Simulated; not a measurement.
Calculated with an electronic-structure code (gas phase, PBE0-D4/def2-TZVP geometries, no zero-point term in ΔE). CBS: MP2 limit from def2 TZ/QZ plus the TZ coupled-cluster correction, frozen cores. For Br outer-core shells are correlated without core-valence functions, which leaves a few kJ/mol of doubt a bond. Scalar relativity is left out up to krypton. One conformer a species, not always the lowest.

`N[CH2][Zn][F]` + HBr → `[F][Zn][Br]` + CH₃NH₂  (ligand exchange at a Zn–C bond)

```csv
species,CCSD(T)/CBS(def2) energy (Eh)
`N[CH2][Zn][F]`,-1973.35193
HBr,-2573.91920
`[F][Zn][Br]`,-4451.58211
CH₃NH₂,-95.75281
```

Task: Work out ΔE.

Result: ΔE = (-4451.58211) + (-95.75281) − (-1973.35193) − (-2573.91920) = -0.06379 Eh = -40.0 kcal/mol.

Largest T1 diagnostic among the species: 0.015.

From PBE to PBE0 (25 % exact exchange), in def2-TZVPP and without D4, ΔE moves by −3.7 kcal/mol. In def2-TZVPP, CCSD(T) changes the Hartree–Fock value by +12.0 kcal/mol (the triples alone add +1.4 kcal/mol) and MP2 by +12.5 kcal/mol.

Wall-clock times of runs on species here (2 to 8 atoms): PBE0-D4/def2-TZVPP single point (4 runs), 0.5 to 2.3 s each; PBE0-D4/def2-TZVP vibrational analysis (3 runs), 3.5 to 25 s each. They ran on 2 to 4 threads of AMD EPYC 7R13 or Arm Neoverse V1 (where recorded). Some hosts were shared with other jobs. The program was a development build.
